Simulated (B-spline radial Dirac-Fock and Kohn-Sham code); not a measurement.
Magnetic form factor of the 5d shell of Sg³⁶⁺

System: the Sg³⁶⁺ ion, [Xe] 4f14 5d2 (predicted ground configuration).

These are calculated numbers from a radial B-spline solver; the model is Dirac-Fock orbitals of the configuration average with a finite nucleus. ⟨j_K⟩ is the integral of the 5d radial density with the spherical Bessel function j_K(4πsr), s = sin θ/λ.

```
s (Å⁻¹)     ⟨j0⟩    ⟨j2⟩    ⟨j4⟩
      0   1.0000  0.0000  0.0000
   0.05   0.9933  0.0027  0.0000
   0.06   0.9903  0.0039  0.0000
   0.07   0.9868  0.0053  0.0000
   0.09   0.9783  0.0086  0.0000
   0.11   0.9677  0.0128  0.0001
   0.14   0.9481  0.0205  0.0001
   0.17   0.9243  0.0298  0.0003
   0.21   0.8865  0.0445  0.0007
   0.27   0.8182  0.0702  0.0019
   0.33   0.7389  0.0989  0.0040
   0.41   0.6221  0.1388  0.0088
   0.52   0.4548  0.1893  0.0200
   0.64   0.2848  0.2285  0.0385
    0.8   0.1091  0.2438  0.0705
      1  -0.0064  0.2054  0.1105
   1.25  -0.0209  0.1116  0.1360
   1.56   0.0334  0.0168  0.1140
```

Radial moments of the shell: ⟨r²⟩ = 0.3669, ⟨r⁴⟩ = 0.1858, ⟨r⁶⟩ = 0.1180 in powers of bohr.
